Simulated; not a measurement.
All-electron atom: N+ in [He] 2s2 2p2.

Calculated with a radial shooting solver on a logarithmic mesh with Libxc functionals: non-relativistic Kohn-Sham, LDA (Slater exchange, Perdew-Wang correlation), spin-unpolarised, spherical densities, point nucleus.

Energy parts (hartree):
part                      energy
total                  -53.51836
kinetic                 53.25443
electron-nucleus      -123.20007
Hartree                 22.18050
exchange-correlation    -5.75322

Orbitals (lengths in bohr, moments of r in powers of bohr; r(max) is where P^2 peaks):
| orbital | occ. | eigenvalue (hartree) | <r> | r(max) | <r^4> |
|---|---|---|---|---|---|
| 1s | 2 | -14.63443 | 0.2313 | 0.1493 | 0.01376 |
| 2s | 2 | -1.18417 | 1.253 | 0.9917 | 6.605 |
| 2p | 2 | -0.76522 | 1.273 | 0.9101 | 9.455 |

The highest occupied level is 2p at -20.823 eV. The electron density at the nucleus is 205.1 e/bohr^3. Summed over all electrons, <r^2> = 8.013 bohr^2, which gives a Langevin (diamagnetic) susceptibility term of -6.35 x 10^-6 cm^3/mol. The density falls to 0.001 e/bohr^3 at r = 3.03 bohr.

Timing: the calculation behind this took 0.05 s of wall time on one thread (processor not recorded).
